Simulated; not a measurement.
Cost and result up the ladder for MgEt2 (C4H10Mg) (15 atoms). Charge 0, multiplicity 1. Geometry: PBE-D4/def2-SVP.

```xyz
15

C     0.560   -1.472   -1.432
C     1.644   -1.057   -2.445
C    -0.554    1.472    1.439
C    -1.650    1.057    2.439
Mg    0.006    0.001    0.004
H    -0.361   -1.788   -1.975
H     0.888   -2.384   -0.882
H     1.894   -1.864   -3.172
H     1.340   -0.176   -3.052
H     2.600   -0.779   -1.950
H    -0.872    2.387    0.889
H     0.363    1.782    1.992
H    -1.905    1.863    3.165
H    -2.601    0.783    1.933
H    -1.354    0.174    3.047
```

The program on 4 threads of Arm Neoverse N1 on a shared host. Times are rough, and most runs start from the orbitals of an earlier one. ωB97M-V/def2-TZVP serves as the yardstick here, not as an exact answer. Differences are given only for rows in sets of like size (and for xTB, whose basis is part of the method), since another set adds its own error. Binding counts from free atoms at the same level (C triplet, Mg singlet, H doublet; other spins of the atoms weren't run), without zero-point energy or a counterpoise term.

B3LYP takes the VWN-RPA correlation. Correlated methods freeze 5 core orbitals; core or outer-core shells of Mg are correlated, in sets that lack core-valence functions. The rows differ in basis, and correlated rows in double-zeta sets carry the largest basis error. Another isomer (singlet) lies 0.28 eV lower at PBE0-D4/def2-TZVP; other spin states weren't run for this one.

Correlated methods converge slowly with the basis, most of all in double-zeta sets.

```
                         level  functions  binding energy per atom (eV)  difference from ωB97M-V/def2-TZVP (eV)
              PBE0-D4/def2-SVP        124                          3.76                                       –
               PBE-D4/def2-SVP        124                          3.79                                       –
            B3LYP-D4/def2-TZVP        216                          3.71                                    0.00
          r2SCANh-D4/def2-TZVP        216                          3.71                                    0.00
             ωB97M-V/def2-TZVP        216                          3.70                                    0.00
PBE-D4/def2-TZVP (with forces)        216                          3.76                                    0.06
              CCSD(T)/def2-SVP        124                          3.57                                       –
             PBE0-D4/def2-TZVP        216                          3.72                                    0.02
                 MP2/def2-TZVP        216                          3.60                                   -0.10
           r2SCAN-D4/def2-TZVP        216                          3.72                                    0.02
```

**Question.** Estimate how long each takes.

**Answer.** PBE-D4/def2-SVP 1.8 s; PBE0-D4/def2-SVP 2.1 s; MP2/def2-TZVP 3.5 s; PBE-D4/def2-TZVP (with forces) 3.6 s; B3LYP-D4/def2-TZVP 3.9 s; PBE0-D4/def2-TZVP 4.8 s; r2SCAN-D4/def2-TZVP 6 s; r2SCANh-D4/def2-TZVP 7 s; ωB97M-V/def2-TZVP 14 s; CCSD(T)/def2-SVP 24 s. On shared hardware such times vary by a factor of up to 3.
